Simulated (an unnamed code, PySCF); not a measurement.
Species: AlH, charge 0, multiplicity 3. 
Coordinates optimised at B3LYP-D3(BJ)/def2-TZVP (unnamed code):
```
Al
H 1 1.6062
```
Charge 0, spin multiplicity 3.

Dipole moments at this geometry, in debye (magnitudes).

```csv
level,program,dipole (D)
HF/def2-TZVPD,PySCF,0.65
M06-L/def2-TZVPD,PySCF,0.44
BHLYP/def2-TZVPD,unnamed code,0.60
HSE06/def2-TZVPD,unnamed code,0.54
CAM-B3LYP/def2-TZVPD,unnamed code,0.56
CCSD(T)/aug-cc-pV(D+d)Z,unnamed code,…
```

Q: Some entries are withheld; supply them.

A: 
- CCSD(T)/aug-cc-pV(D+d)Z, dipole (D): 0.57
